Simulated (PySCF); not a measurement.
# [Eu(HCOO)3]−: from a saddle point downhill

PySCF 2.14.0, RKS PBE0, Eu lcecp-0-SVP with ECP53, O def2-SVP, C def2-SVP, H def2-SVP; non-relativistic Hamiltonian with scalar-relativistic core potentials where named; density fitting; no spin-orbit coupling. Relaxed within the symmetry of its start, the geometry (D3h) is

```xyz
13

Eu    0.0000    0.0000    0.0000
O     2.3259    0.0000    1.1140
O     2.3259    0.0000   -1.1140
C     2.8985    0.0000    0.0000
H     4.0240    0.0000    0.0000
O    -1.1629    2.0143    1.1140
O    -1.1629    2.0143   -1.1140
C    -1.4492    2.5102    0.0000
H    -2.0120    3.4849    0.0000
O    -1.1630   -2.0143    1.1140
O    -1.1630   -2.0143   -1.1140
C    -1.4492   -2.5101    0.0000
H    -2.0120   -3.4849    0.0000
```

and its lowest harmonic modes are -49, 35, 35, 49, 49, 56 cm⁻¹ (negative: unstable). It was moved along the lowest mode and relaxed again, within the group D3 that the move left.

Where does it end, and how much lower?

In D3, 0.008 eV lower, after 4 steps:
```xyz
13

Eu    0.0000    0.0000    0.0000
O     2.3262    0.2425    1.0871
O     2.3262   -0.2425   -1.0871
C     2.8989    0.0000    0.0000
H     4.0244    0.0000    0.0000
O    -1.3731    1.8933    1.0871
O    -0.9531    2.1358   -1.0871
C    -1.4495    2.5106    0.0000
H    -2.0122    3.4853    0.0000
O    -0.9531   -2.1358    1.0871
O    -1.3731   -1.8933   -1.0871
C    -1.4495   -2.5105    0.0000
H    -2.0122   -3.4852    0.0000
```

How do the contacts change?


```tsv
contact	saddle (Å)	end (Å)
Eu1–O2 (HCOO)	2.579	2.579
Eu1–O6 (HCOO)	2.579	2.579
Eu1–O10 (HCOO)	2.579	2.579
Eu1–O7 (HCOO)	2.579	2.579
Eu1–O11 (HCOO)	2.579	2.579
```


Is the end a minimum?

Yes, as far as the noise of the softest modes lets one tell (those above −25 cm⁻¹ count as noise); lowest modes 46, 48, 48, 59, 65, 65 cm⁻¹.

An lcecp potential fixes the number of 4f electrons, so in runs with it no electron can move into or out of that shell.

State: singlet in the valence, with the 4f electrons in the core potential.

Timing: 4 timed runs behind this (inputs of 13 atoms) needed 1.8 to 5.9 min of wall time each, on 4 threads of AMD EPYC (Zen 3). The hosts were shared with other jobs.
